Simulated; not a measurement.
Born–Oppenheimer molecular dynamics of FGaH$_{4}$ (6 atoms, charge 0, multiplicity 1). It starts from a rough guess of a transition structure, not a stationary point.

The calculation used UKS BLYP/def2-SVP.

```
ensemble                      : NVE (velocity Verlet)
time step                     : 0.5 fs
steps asked                   : 150
starting velocities drawn for : 1000 K
seed                          : 993825
```

First frame:

```xyz
6
Properties=species:S:1:pos:R:3
Ga -0.468 -0.294 -0.422
F 0.401 -0.162 1.511
H 0.096 -1.510 -1.178
H -1.885 0.314 -0.417
H 0.857 0.586 0.675
H 1.000 1.068 -0.168
```

Q: What does the run give?

A: The run went to its last step.

- steps done: 150
- time covered: 75 fs
- mean temperature over the second half: 1120 K
- spread of the potential energy over the second half: 13.4 meV per atom
- mean potential energy of the second half above the start: -10.1 meV per atom

The conserved energy stayed within 0.57 meV per atom of its start (net change 0.26 meV per atom), so the integration is sound. A run of 0.075 ps of so small a system gives no equilibrium averages. The orbitals stay closed-shell, which can raise the energy where a bond breaks towards radicals; this wasn't checked here.

Q: What happens to the structure?

A: The step under study would form Ga1–H6, F2–H5 and break Ga1–F2, H5–H6. These pairs go: Ga1–H6 2.02 → 1.51 Å, F2–H5 1.21 → 0.97 Å, Ga1–F2 2.12 → 2.92 Å, H5–H6 0.98 → 3.73 Å. In the last frame they stand as after the step (other bonds may differ from the relaxed reactants and products). It ends as FH + GaH3. Pairs count as bonded within 1.25 times the sum of covalent radii (0.12 Å more for H–H). The details hang on the random start.

Q: How do temperature and energy run in time?

A: 
```tsv
time (fs)	T (K)	potential energy less start (eV)	conserved less start (meV/atom)
0.0	1000	0.000	0.00
2.5	517	0.252	0.42
5.0	788	0.110	0.04
7.5	1027	-0.013	0.15
10.0	811	0.099	0.30
12.5	723	0.145	0.28
15.0	703	0.155	0.23
17.5	692	0.161	0.21
20.0	668	0.174	0.32
22.5	903	0.052	0.21
25.0	1034	-0.016	0.20
27.5	1000	0.001	0.14
30.0	894	0.057	0.35
32.5	1089	-0.045	0.08
35.0	1019	-0.008	0.30
37.5	922	0.042	0.24
40.0	994	0.005	0.29
42.5	1245	-0.126	0.16
45.0	1284	-0.146	0.10
47.5	1172	-0.087	0.37
50.0	1360	-0.186	0.08
52.5	1312	-0.160	0.26
55.0	1109	-0.055	0.22
57.5	921	0.043	0.31
60.0	987	0.008	0.23
62.5	1008	-0.004	0.09
65.0	862	0.074	0.39
67.5	1099	-0.051	0.12
70.0	1250	-0.128	0.24
72.5	1239	-0.122	0.21
75.0	1110	-0.055	0.26
```

The run took 4 min on 1 thread of Intel(R) Xeon(R) Platinum 8375C CPU @ 2.90GHz (Ice Lake) (shared host), peak memory 0.13 GiB.
